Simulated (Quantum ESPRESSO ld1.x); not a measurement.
Species: the radium ion Ra5+. Configuration: [Hg] 6p3.

Calculated with ld1.x of Quantum ESPRESSO 7.5: scalar-relativistic Kohn-Sham, LDA (Slater exchange, Perdew-Zunger correlation), spin-polarised, spherical densities, point nucleus; open shells are filled with parallel spins first.

Energy parts (eV):
total: -679089.3
kinetic: 785544.8
electron-nucleus: -1704628.4
Hartree: 251476.7
exchange-correlation: -11482.3

Orbitals (lengths in bohr, moments of r in powers of bohr; r(max) is where P^2 peaks; r(90%) holds 90 % of the orbital's charge):
orbital,occ.,eigenvalue (eV),r(max),r(90%),<r^4>
1s up,1,-104218,0.0088,0.0268,2.471e-07
1s down,1,-104217,0.0088,0.0268,2.471e-07
2s up,1,-19196.4,0.051,0.0954,0.00003458
2s down,1,-19196.4,0.051,0.0954,0.00003458
2p up,3,-16181.5,0.044,0.0922,0.00003026
2p down,3,-16181.4,0.044,0.0922,0.00003026
3s up,1,-4800.32,0.146,0.232,0.001227
3s down,1,-4800.24,0.146,0.232,0.001227
3p up,3,-3953.86,0.148,0.241,0.001422
3p down,3,-3953.78,0.148,0.241,0.001422
3d up,5,-3169.70,0.120,0.226,0.001093
3d down,5,-3169.62,0.120,0.226,0.001093
4s up,1,-1215.80,0.327,0.492,0.02555
4s down,1,-1215.68,0.327,0.492,0.02554
4p up,3,-938.903,0.346,0.533,0.03496
4p down,3,-938.773,0.346,0.533,0.03495
4d up,5,-643.719,0.352,0.570,0.04489
4d down,5,-643.579,0.352,0.570,0.04488
4f up,7,-324.446,0.307,0.605,0.05749
4f down,7,-324.298,0.307,0.605,0.05744
5s up,1,-293.808,0.688,1.03,0.5018
5s down,1,-293.497,0.688,1.03,0.5007
5p up,3,-210.699,0.764,1.18,0.8381
5p down,3,-210.345,0.764,1.17,0.8319
5d up,5,-120.019,0.882,1.45,1.896
5d down,5,-119.411,0.882,1.44,1.845
6s up,1,-83.5492,1.48,2.25,11.24
6s down,1,-81.4271,1.48,2.24,11.07
6p up,3,-62.6063,1.74,2.65,21.62
6p down,0,-60.2164,1.74,2.67,22.02

The highest occupied level is 6p up at -62.606 eV. Spin moment in Bohr magnetons: 3. For comparison, the ionisation energy in NIST's Atomic Spectra Database is 64 eV (theoretical). In exact Kohn-Sham theory the highest level is minus the ionisation energy, but local and semilocal functionals leave it too shallow, through self-interaction and a potential that decays too fast; potentials with the right tail come closer. The density falls to 0.001 e/bohr^3 at r = 3.38 bohr. Summed over all electrons, <r^2> = 40.18 bohr^2, which gives a Langevin (diamagnetic) susceptibility term of -31.8 x 10^-6 cm^3/mol.

Beside tabulated values, note that scalar-relativistic runs lack spin-orbit coupling.

Time and hardware: the run behind this needed 1 s on one thread (processor not recorded).
